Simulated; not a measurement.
Reactions of C$_{8}$H$_{4}$Si (`C#C[Si](C#C)(C#C)C#C`).

Program: an electronic-structure code. Geometries: PBE0-D4/def2-TZVP. ΔE: electronic, gas phase. CCSD(T)/CBS adds triple-zeta CCSD(T) − MP2 to the extrapolated MP2 energy (def2 sets, frozen cores). This one scheme is used for every species. For Ge outer-core shells are correlated without core-valence functions, which leaves a few kJ/mol of doubt a bond. Scalar relativity is left out up to krypton. Each species was taken in one conformer, which may not be the lowest.

```json
{"reaction": "`C#C[Si](C#C)(C#C)C#C` + `SS` → `C#CSS` + `C#C[SiH](C#C)C#C`", "CCSD/CBS(def2) (kcal/mol)": "17.6", "MP2/CBS(def2) (kcal/mol)": "17.0", "CCSD(T)/def2-SVP (kcal/mol)": "15.4", "CCSD(T)/CBS(def2) (kcal/mol)": "17.1"}
{"reaction": "`C#C[Si](C#C)(C#C)C#C` + HCl → `C#C[Si](Cl)(C#C)C#C` + `C#C`", "CCSD/CBS(def2) (kcal/mol)": "-14.6", "MP2/CBS(def2) (kcal/mol)": "-14.7", "CCSD(T)/def2-SVP (kcal/mol)": "-14.0", "CCSD(T)/CBS(def2) (kcal/mol)": "-14.3"}
{"reaction": "`C#C[Si](C#C)(C#C)C#C` + `CC(O)O` → `C#COC(C)O` + `C#C[SiH](C#C)C#C`", "CCSD/CBS(def2) (kcal/mol)": "31.5", "MP2/CBS(def2) (kcal/mol)": "33.6", "CCSD(T)/def2-SVP (kcal/mol)": "25.4", "CCSD(T)/CBS(def2) (kcal/mol)": "31.6"}
{"reaction": "`C#C[Si](C#C)(C#C)C#C` + `[SiH3]S` → `C#CS[SiH3]` + `C#C[SiH](C#C)C#C`", "CCSD/CBS(def2) (kcal/mol)": "18.4", "MP2/CBS(def2) (kcal/mol)": "18.0", "CCSD(T)/def2-SVP (kcal/mol)": "16.8", "CCSD(T)/CBS(def2) (kcal/mol)": "18.1"}
{"reaction": "`C#C[Si](C#C)(C#C)C#C` + `[OH][GeH2][SiH3]` → `C#C[O][GeH2][SiH3]` + `C#C[SiH](C#C)C#C`", "CCSD/CBS(def2) (kcal/mol)": "27.1", "MP2/CBS(def2) (kcal/mol)": "28.9", "CCSD(T)/def2-SVP (kcal/mol)": "20.9", "CCSD(T)/CBS(def2) (kcal/mol)": "27.2"}
```

Largest T1 diagnostic: 0.014, for `C#C[Si](C#C)(C#C)C#C`.

Wall times of runs on species here (2 to 13 atoms): CCSD(T)/def2-SVP single point (13 runs), 0.1 to 23 s each on 2 to 4 threads, plus one NVIDIA H100 GPU for one of the runs; PBE0-D4/def2-TZVP vibrational analysis (13 runs), 1.5 s to 6.3 min each on 2 to 4 threads, plus one NVIDIA H100 GPU for one of the runs. They ran on various AMD EPYC and Arm Neoverse processors (where recorded). Some hosts and some GPUs were shared with other jobs. The program was a development build.
